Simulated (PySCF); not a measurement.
All values below come from PBE-D3(BJ)/def2-TZVP // BP86-D3(BJ)/def2-SVP run with PySCF 2.14.0. All species are isolated molecules in the gas phase. 

Reference species: [Nb(Cl)(CH3)4] (neutral, multiplicity 1).

```
Item                                                            Value
------------------------------------------------------------  -------
mean distance from the central atom to its bonded neighbours  2.203 Å
charge on the central atom (Mulliken)                          1.04 e
coordination number                                                 5
```

After one change: the mean distance from the central atom to its bonded neighbours increases by 0.106 Å; the charge on the central atom (Mulliken) rises by 0.07 e; the coordination number hardly moves.

Question: Which change was made? The new species is one of these.
A. [Nb(Cl)4(CH3)]
B. [Nb(Cl)2(CH3)3]
C. [Nb(Cl)3(CH3)2]
D. [Nb(Cl)5]

Answer: D, [Nb(Cl)5]
